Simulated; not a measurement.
`CCB(C)F` + HI → `CB(F)I` + `CC` at 600 K and 1 bar (ligand exchange at a B–C bond).

Isolated molecules relaxed with PBE0-D4/def2-TZVP; ΔE leaves out vibrations. CCSD(T)/CBS adds triple-zeta CCSD(T) − MP2 to the extrapolated MP2 energy (def2 sets, frozen cores). This one scheme is used for every species. Elements past krypton have def2 core potentials. For I outer-core shells are correlated without core-valence functions, which leaves a few kJ/mol of doubt a bond. One conformer a species, not always the lowest.

```csv
species,CCSD(T)/CBS energy (Eh),H − E (kJ/mol),S (J/(mol·K))
`CCB(C)F`,-243.64137,348.3,446.8
HI,-298.03592,31.6,227.0
`CB(F)I`,-461.98270,158.3,395.0
`CC`,-79.71954,228.8,274.9
```

H − E and S are ideal-gas, rigid-rotor, harmonic terms from PBE0-D4/def2-TZVP, for one conformer and one mirror image of each species. 1 Eh = 2625.50 kJ/mol, R = 8.31446 J/(mol·K).

By hand: ΔE, ΔH, ΔS and ΔG.

ΔE = (-461.98270) + (-79.71954) − (-243.64137) − (-298.03592) = -0.02495 Eh = -65.5 kJ/mol. Δ(H − E) = 158.3 + 228.8 − 348.3 − 31.6 = 7.2, so ΔH = -58.3 kJ/mol. ΔS = 395.0 + 274.9 − 446.8 − 227.0 = -3.9 J/(mol·K). ΔG = -58.3 − 600 × (-3.9)/1000 = -56.0 kJ/mol.

By hand: the equilibrium constant, and the temperature at which ΔG would vanish if ΔH and ΔS stayed fixed.

log₁₀ K = −ΔG/(RT ln 10) = 4.9. ΔG = 0 at ΔH/ΔS = 14949 K, far beyond where these terms or the molecules hold.

The number of gas molecules stays the same, so ΔS is small and ΔH decides. A doubt of 5 kJ/mol in ΔE shifts log₁₀ K by 0.4 here. Other conformers and mirror images would add mixing entropy, several J/(mol·K) or more a flexible species. Modes under 60 cm⁻¹, often nearly free rotors, make the harmonic entropy too high. These are equilibria of isolated gas molecules and say nothing of rates. Largest T1 diagnostic: 0.011 (customary marks: 0.02 for closed shells, 0.045 for open ones).

Wall-clock times of runs on species here (2 to 13 atoms): PBE0-D4/def2-TZVP relaxation (4 runs), 2 s to 2.2 min each; PBE0-D4/def2-TZVP vibrational analysis (4 runs), 3.6 s to 2.4 min each. They ran on 2 to 4 threads of Intel Xeon at 2.6 GHz (where recorded). Some hosts were shared, and the program was a development build.
